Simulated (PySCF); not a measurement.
Energy profile

The step: CH₄BFS ([CH3][B]([F])[SH]) → CH₃BS ([CH3][B][S]) + HF; bonds formed: F2–H4; bonds broken: B1–F2, S3–H4 (atoms numbered as in the saddle structure below).

B1  (0.306, -0.278, -0.338)
F2  (-1.051, -0.124, -1.361)
S3  (1.327, -1.161, -1.352)
H4  (-0.347, -0.673, -1.922)
C5  (0.004, 0.425, 0.993)
H6  (-0.223, 1.482, 0.831)
H7  (-0.869, -0.022, 1.477)
H8  (0.854, 0.351, 1.672)
(Å)

Electronic energies by CCSD(T) at an estimated basis limit (MP2 extrapolated from triple and quadruple zeta, plus CCSD(T) − MP2 in triple zeta), on PBE0-D4/def2-TZVP structures; CH$_{4}$BFS, singlet; no counterpoise correction. PySCF 2.14 with density fitting (its default auxiliary sets; JK sets also for MP2 and CCSD(T)); basis: def2-TZVPP and def2-QZVPP; cores frozen in the correlated methods. Extrapolation: Hartree–Fock as exp(−7.88 √X), correlation as X^−2.97.

Give the profile in kcal/mol, counted from the start structure. (Judge from chemistry; the value comes from the calculation.)

By the calculation:
```
                                                                                                point  kcal/mol
                                                                                      start structure      0.00
                                                                                               saddle     52.00
                                                                                        end structure     35.14
separated: CH$_{3}$BS (linked as [CH3][B][S]; B1, S3, C5, H6, H7, H8; singlet) + HF (F2, H4; singlet)     39.43
```

The T1 diagnostic stays at or below 0.016.

For scale, one of the runs: CCSD(T)/def2-TZVPP, 191 basis functions, launched by `OMP_NUM_THREADS=4 python run.py`. The run took 3.5 min on 4 CPU threads of a Oxide Virtual Turin-like (shared host), with 2.2 GiB of host memory at its peak.
